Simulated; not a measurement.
Reactions of CH4F2O2Si (`O[SiH2]C(O)(F)F`).

Computed with an electronic-structure code on PBE0-D4/def2-TZVP structures; ΔE is electronic, products minus reactants. CBS: MP2 limit from def2 TZ/QZ plus the TZ coupled-cluster correction, frozen cores. This one scheme is used for every species, atoms too. Functionals use def2-TZVPP. No spin–orbit coupling; open shells (•) take unrestricted orbitals. Spin–orbit coupling would lower the free atoms: a little for C, F, O, Si. def2 core potentials past Kr. Bonds to As, Te are less sure, by a few kJ/mol each and by 10 to 20 or more in all where they break to atoms, as the def2 sets lack core-valence functions. Scalar relativity is left out up to krypton. One conformer a species, not always the lowest.

```csv
reaction,r2SCAN-D4 (kJ/mol),ωB97M-V (kJ/mol),CCSD(T)/CBS(def2) (kJ/mol)
`O[SiH2]C(O)(F)F` + NH₃ → `NC(O)(F)[SiH2]O` + H–F,13,10,1
`O[SiH2]C(O)(F)F` → `O[C@@H](F)[Si@H](O)F`,-169,-170,-180
`O[SiH2]C(O)(F)F` + CH₃NH₂ → `CNC(O)(F)F` + `O[SiH3]`,-15,-14,-13
`O[SiH2]C(O)(F)F` + `[SiH3][SiH2][TeH]` → `OC(F)(F)[SiH3]` + `O[SiH]([SiH3])[TeH]`,2,4,4
`O[SiH2]C(O)(F)F` → C• + 2 F• + 4 H• + 2 O• + Si•,3751,3755,3750
`O[SiH2]C(O)(F)F` → `OC(F)F` + `O[SiH]`,174,153,157
`O[SiH2]C(O)(F)F` + `[AsH3]` → `O[SiH2][AsH2]` + `OC(F)F`,-52,-48,-54
`O[SiH2]C(O)(F)F` + `N[Si](O)(Cl)Cl` → `O[SiH2]N[Si](O)(Cl)Cl` + `OC(F)F`,-103,-103,-106
`O[SiH2]C(O)(F)F` + `O=C1C[SiH2]1` → `O=C1C[SiH]1[SiH2]O` + `OC(F)F`,-35,-24,-32
`O[SiH2]C(O)(F)F` + HCl → `OC(F)(F)[SiH2]Cl` + H₂O,-1,0,-2
```

Largest T1 diagnostic: 0.017, for `O=C1C[SiH2]1`.

Wall times of runs on species here (2 to 12 atoms): PBE0-D4/def2-TZVPP single point (22 runs), 0.15 to 8 s each on 2 to 4 threads, plus one NVIDIA H100 GPU for one of the runs; PBE0-D4/def2-TZVP vibrational analysis (16 runs), 0.8 s to 3.1 min each on 2 to 4 threads. They ran on various AMD EPYC, Arm Neoverse and Intel Xeon processors (where recorded). Some hosts and some GPUs were shared, and the program was a development build.
